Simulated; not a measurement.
Coulomb parameter of the 5d shell of the iridium ion Ir3+ in the model configuration [Xe] 4f14 5d4 6p2, as a second difference U = [E(n + 0.5) + E(n - 0.5) - 2 E(n)] / (0.5)^2 with all orbitals relaxed. "Bare": the charge of the atom changes with n. "Screened": the 6p shell takes up the change at fixed total charge, which measures U(5d,5d) + U(6p,6p) - 2 U(5d,6p). Method: scalar-relativistic Kohn-Sham, SCAN, spin-unpolarised, spherical densities, finite nucleus; meta-GGA in the generalised Kohn-Sham scheme; Fermi nuclear charge, rms radius 5.4032 fm; computed with a radial shooting solver on a logarithmic mesh with Libxc functionals. Estimate both.

Answer. U(bare) = 13.319 eV, U(screened by 6p) = 1.963 eV, against the Slater integral F0(5d,5d) = 16.767 eV with frozen orbitals.

Timing: 5 timed runs behind this needed 0.13 s of wall time each, on one thread of Arm Neoverse V2. The hosts were shared, so the times are rough.
